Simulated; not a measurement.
Rn VI, configuration [Hg] 6p1.

Method: Dirac Kohn-Sham, PBE, spin-unpolarised, spherical densities, finite nucleus; open shells are shared between the two j in proportion to 2j + 1; Fermi nuclear charge, rms radius 5.6915 fm; computed with a radial shooting solver on a logarithmic mesh with Libxc functionals.

Energy parts (hartree):
part                       energy
total                 -23606.3691
kinetic                27964.0778
electron-nucleus      -59968.8028
Hartree                 8820.7882
exchange-correlation    -422.4323

Orbitals (lengths in bohr, moments of r in powers of bohr):
[
 {"orbital": "1s1/2", "occ.": "2", "eigenvalue (hartree)": "-3616.620", "<r^2>": "0.0003154"},
 {"orbital": "2s1/2", "occ.": "2", "eigenvalue (hartree)": "-659.7135", "<r^2>": "0.004698"},
 {"orbital": "2p1/2", "occ.": "2", "eigenvalue (hartree)": "-635.1672", "<r^2>": "0.003278"},
 {"orbital": "2p3/2", "occ.": "4", "eigenvalue (hartree)": "-534.0884", "<r^2>": "0.004452"},
 {"orbital": "3s1/2", "occ.": "2", "eigenvalue (hartree)": "-163.3577", "<r^2>": "0.03039"},
 {"orbital": "3p1/2", "occ.": "2", "eigenvalue (hartree)": "-152.1387", "<r^2>": "0.02747"},
 {"orbital": "3p3/2", "occ.": "4", "eigenvalue (hartree)": "-129.2776", "<r^2>": "0.03371"},
 {"orbital": "3d3/2", "occ.": "4", "eigenvalue (hartree)": "-110.9341", "<r^2>": "0.02553"},
 {"orbital": "3d5/2", "occ.": "6", "eigenvalue (hartree)": "-106.1472", "<r^2>": "0.02721"},
 {"orbital": "4s1/2", "occ.": "2", "eigenvalue (hartree)": "-40.53417", "<r^2>": "0.1436"},
 {"orbital": "4p1/2", "occ.": "2", "eigenvalue (hartree)": "-35.57315", "<r^2>": "0.1446"},
 {"orbital": "4p3/2", "occ.": "4", "eigenvalue (hartree)": "-29.82618", "<r^2>": "0.1741"},
 {"orbital": "4d3/2", "occ.": "4", "eigenvalue (hartree)": "-21.76564", "<r^2>": "0.1776"},
 {"orbital": "4d5/2", "occ.": "6", "eigenvalue (hartree)": "-20.69460", "<r^2>": "0.1874"},
 {"orbital": "4f5/2", "occ.": "6", "eigenvalue (hartree)": "-10.17392", "<r^2>": "0.1935"},
 {"orbital": "4f7/2", "occ.": "8", "eigenvalue (hartree)": "-9.91496", "<r^2>": "0.1989"},
 {"orbital": "5s1/2", "occ.": "2", "eigenvalue (hartree)": "-9.45468", "<r^2>": "0.6618"},
 {"orbital": "5p1/2", "occ.": "2", "eigenvalue (hartree)": "-7.65318", "<r^2>": "0.7380"},
 {"orbital": "5p3/2", "occ.": "4", "eigenvalue (hartree)": "-6.44762", "<r^2>": "0.8960"},
 {"orbital": "5d3/2", "occ.": "4", "eigenvalue (hartree)": "-3.84740", "<r^2>": "1.239"},
 {"orbital": "5d5/2", "occ.": "6", "eigenvalue (hartree)": "-3.68078", "<r^2>": "1.314"},
 {"orbital": "6s1/2", "occ.": "2", "eigenvalue (hartree)": "-2.68977", "<r^2>": "3.264"},
 {"orbital": "6p1/2", "occ.": "0.333333", "eigenvalue (hartree)": "-2.18743", "<r^2>": "4.022"},
 {"orbital": "6p3/2", "occ.": "0.666667", "eigenvalue (hartree)": "-1.97530", "<r^2>": "4.788"}
]

The highest occupied level is 6p3/2 at -53.751 eV. The electron density at the nucleus is 3.76e+06 e/bohr^3. Summed over all electrons, <r^2> = 36.69 bohr^2, which gives a Langevin (diamagnetic) susceptibility term of -29.1 x 10^-6 cm^3/mol. The density falls to 0.001 e/bohr^3 at r = 3.31 bohr. For comparison, the ionisation energy in NIST's Atomic Spectra Database is 64 eV (theoretical). In exact Kohn-Sham theory the highest level is minus the ionisation energy, but local and semilocal functionals leave it too shallow, through self-interaction and a potential that decays too fast; potentials with the right tail come closer.

Beside tabulated values, note that spin-unpolarised runs miss the spin-polarisation part of the exchange energy of open shells.

The run behind this took 0.32 s (wall time) on one thread (processor not recorded).
